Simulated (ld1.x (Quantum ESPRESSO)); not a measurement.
**Building the PAW potential for Pm (revPBE, scalar-relativistic).**

Input for ld1.x (Quantum ESPRESSO) 7.5:

```
&input
   title='Pm', zed=61., rel=1, dft='REVPBE', iswitch=3,
   config='[Xe] 4f5 5d0 6s1.5 6p0',
   nld=4, rlderiv=3.55, eminld=-5.0, emaxld=5.0, deld=0.02
 /
 &inputp
   pseudotype=3, lpaw=.true., tm=.true., lloc=-1, rcloc=0.80,
   nlcc=.true., new_core_ps=.true., rcore=0.55,
   which_augfun='BESSEL', rmatch_augfun=0.65,
   file_pseudopw='Pm.UPF', file_wfcaegen='ae.wfc', file_wfcncgen='nc.wfc', file_beta='beta', file_chi='chi', file_wfcusgen='us.wfc'
 /
8
5S  1  0   2.00   0.00  0.65  0.75  0.0
6S  2  0   1.50   0.00  0.65  0.75  0.0
5P  2  1   6.00   0.00  2.60  3.25  0.0
6P  3  1   0.00   0.00  2.60  3.25  0.0
5D  3  2   0.00   0.00  2.30  2.65  0.0
5D  3  2   0.00   0.90  2.30  2.65  0.0
4F  4  3   5.00   0.00  1.10  1.50  0.0
4F  4  3   0.00   0.05  1.10  1.50  0.0
 &test
   configts(1)='4f5 5s2 5p6 5d0 6s1.5 6p0'
 /
```

Command:

```bash
ld1.x < Pm.in > Pm.out
```

Output (shortened: banner, matrices, multipoles, cross overlaps and the repeated all-electron block are left out):

```
[... start of the log left out ...]
       (This warning will only be printed once per wavefunction)

       Zero norm: self consistency problem; state:  1 (l=  3, j=0.0)
       Zero norm: self consistency problem; state:  2 (l=  0, j=0.0)

       Warning: n=2, l=1 expected 0 nodes, found 2
       Setting wfc to zero for this iteration
       (This warning will only be printed once per wavefunction)

       Zero norm: self consistency problem; state:  3 (l=  1, j=0.0)
       Zero norm: self consistency problem; state:  5 (l=  0, j=0.0)
       Zero norm: self consistency problem; state:  2 (l=  0, j=0.0)
       Zero norm: self consistency problem; state:  5 (l=  0, j=0.0)
       Zero norm: self consistency problem; state:  1 (l=  3, j=0.0)
       Zero norm: self consistency problem; state:  2 (l=  0, j=0.0)
       Zero norm: self consistency problem; state:  3 (l=  1, j=0.0)
       Zero norm: self consistency problem; state:  5 (l=  0, j=0.0)
       Zero norm: self consistency problem; state:  1 (l=  3, j=0.0)
       Zero norm: self consistency problem; state:  2 (l=  0, j=0.0)
       Zero norm: self consistency problem; state:  3 (l=  1, j=0.0)
       Zero norm: self consistency problem; state:  5 (l=  0, j=0.0)
       Zero norm: self consistency problem; state:  1 (l=  3, j=0.0)
       Zero norm: self consistency problem; state:  2 (l=  0, j=0.0)
       Zero norm: self consistency problem; state:  3 (l=  1, j=0.0)
       Zero norm: self consistency problem; state:  5 (l=  0, j=0.0)
       Zero norm: self consistency problem; state:  1 (l=  3, j=0.0)
       Zero norm: self consistency problem; state:  2 (l=  0, j=0.0)
       Zero norm: self consistency problem; state:  3 (l=  1, j=0.0)
       Zero norm: self consistency problem; state:  5 (l=  0, j=0.0)

 %%%%%%%%%%%%%%%%%%%%%%%%%%%%%%%%%%%%%%%%%%%%%%%%%%%%%%%%%%%%%%%%%%%%%%%%%%%%%%
     Error in routine run_pseudo (1):
     Errors in PS-KS equation
 %%%%%%%%%%%%%%%%%%%%%%%%%%%%%%%%%%%%%%%%%%%%%%%%%%%%%%%%%%%%%%%%%%%%%%%%%%%%%%

     stopping ...
```

The run stopped because the pseudo-atom solver did not find the valence states with the expected number of nodes, which is the usual sign of a ghost state.

The run took about 2.2 s on one core of a shared server CPU.
